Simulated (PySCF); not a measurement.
Match the calculated data to a structure.

All candidates are C5H7BCl2.

| technique | computed result |
| --- | --- |
| Polarisability | 112.8 au [wB97X-D/def2-SVPD] |
| Rotational structure | rotational constants A, B, C: 2.385, 0.646, 0.510 GHz [PBE0-D3(BJ)/def2-SVP] |
| UV, first state | lowest singlet excitation: 4.76 eV (261 nm, f = 0.703) [TDDFT wB97X-D/def2-SVPD] |
| Dipole | 3.23 D [wB97X-D/def2-SVPD] |

Gas-phase values; electronic properties from PySCF, density fitting. Levels stand in brackets. One conformer (not necessarily the lowest) at the PBE0-D3(BJ)/def2-SVP geometry, without solvent, vibrations or thermal averaging.

Question: Which candidate is it?
A. `C=C(/C=C/C)B(Cl)Cl`
B. `C=C(C)/C=C/B(Cl)Cl`
C. `ClB(Cl)C=C1CCC1`
D. `C=C1CC(B(Cl)Cl)C1`

Answer: B. It is `C=C(C)/C=C/B(Cl)Cl`. Numbering: `[CH2:1]=[C:2]([CH3:3])/[CH:4]=[CH:5]/[B:6]([Cl:7])[Cl:8]`. S1 is mainly HOMO→LUMO (weight 0.97); the largest Löwdin shares of the orbital it empties are 0.25 on the terminal =CH2 carbon, 0.22 on an alkene CH carbon, 0.19 on the fully substituted alkene carbon and 0.13 on an alkene CH carbon, of the orbital it fills 0.21 on the three-coordinate boron, 0.19 on an alkene CH carbon, 0.15 on an alkene CH carbon and 0.15 on the terminal =CH2 carbon. The optimised geometry has point group Cs and is an asymmetric top.

The others, at the same levels:
- `C=C(/C=C/C)B(Cl)Cl` fails: its computed lowest singlet excitation is 4.52 eV (274 nm, f = 0.094) (against 4.76 eV), static isotropic polarisability is 105.6 au (against 112.8 au) and rotational constant A is 2.025 GHz (against 2.385 GHz).
- `C=C1CC(B(Cl)Cl)C1` fails: its computed lowest singlet excitation is 5.86 eV (212 nm, f = 0.002) (against 4.76 eV), static isotropic polarisability is 97.8 au (against 112.8 au) and rotational constant A is 2.271 GHz (against 2.385 GHz).
- `ClB(Cl)C=C1CCC1` fails: its computed lowest singlet excitation is 5.34 eV (232 nm, f = 0.471) (against 4.76 eV), static isotropic polarisability is 101.7 au (against 112.8 au) and rotational constant A is 2.756 GHz (against 2.385 GHz).

Each candidate is one conformer, not necessarily the lowest. The conformers computed, where there is a choice (atom-mapped SMILES and torsion angles):
- `[CH2:1]=[C:2]([CH3:3])/[CH:4]=[CH:5]/[B:6]([Cl:7])[Cl:8]`: C1–C2–C4–C5 180°, C4–C5–B6–Cl7 180°
- `[CH2:1]=[C:2](/[CH:3]=[CH:4]/[CH3:5])[B:6]([Cl:7])[Cl:8]`: C1–C2–C3–C4 165°, C1–C2–B6–Cl7 145°
- `[CH2:1]=[C:2]1[CH2:3][CH:4]([B:5]([Cl:6])[Cl:7])[CH2:8]1`: C3–C4–B5–Cl6 151°
- `[Cl:1][B:2]([Cl:3])[CH:4]=[C:5]1[CH2:6][CH2:7][CH2:8]1`: Cl1–B2–C4–C5 180°

Wall-clock times with 15 atoms in the input: TDDFT wB97X-D/def2-SVPD (4 runs), 48 s to 1.9 min each; PBE0-D3(BJ)/def2-SVP geometry optimisation (4 runs), 56 s to 2.8 min each. They ran on one thread of Arm Neoverse V1 (where recorded). This isn't a like-for-like benchmark. Some hosts were shared, so the times are rough.
